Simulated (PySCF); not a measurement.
**How methods differ on the ionisation energy of Am⁷¹⁺**

Am⁷¹⁺ [Ar] 3d6 [3d3/2^4 3d5/2^2, M_J = 4] → Am⁷²⁺ [Ar] 3d5 [3d3/2^4 3d5/2^1, M_J = 5/2], as a difference of total energies. Computed with PySCF 2.14 in an even-tempered Gaussian basis (15 s from 26 bohr⁻², ratio 2.8; 13 p from 34 bohr⁻², ratio 2.8; 8 d from 34 bohr⁻², ratio 2.8; 3 f from 110 bohr⁻², ratio 3), with the two-component X2C-1e Hamiltonian. Correlated levels: [Ne] frozen; the 72 highest virtual spinors dropped. "Screened" scales the spin-orbit matrix elements by Boettger's factors to mimic the two-electron term; Breit and QED terms are absent.

```
                    method  ionisation energy (eV)
           GHF (spin-free)                  8842.2
          GMP2 (spin-free)                  8843.2
 GHF (screened spin-orbit)                  8773.5
GMP2 (screened spin-orbit)                  8773.3
```

Breit and QED terms and the two-electron picture change are absent.

The spin-free rows relax to the high-spin LS determinant and lack the spin-orbit shift.

The labels give the starting determinants; with spin-orbit coupling the two ends relaxed to ⟨J²⟩ = 20.00, ⟨L²⟩ = 13.98, ⟨S²⟩ = 2.75 and ⟨J²⟩ = 8.75, ⟨L²⟩ = 7.33, ⟨S²⟩ = 2.66.

For comparison: 8770 ± 60 eV (theoretical estimate listed by NIST; NIST Atomic Spectra Database, ionization energies).
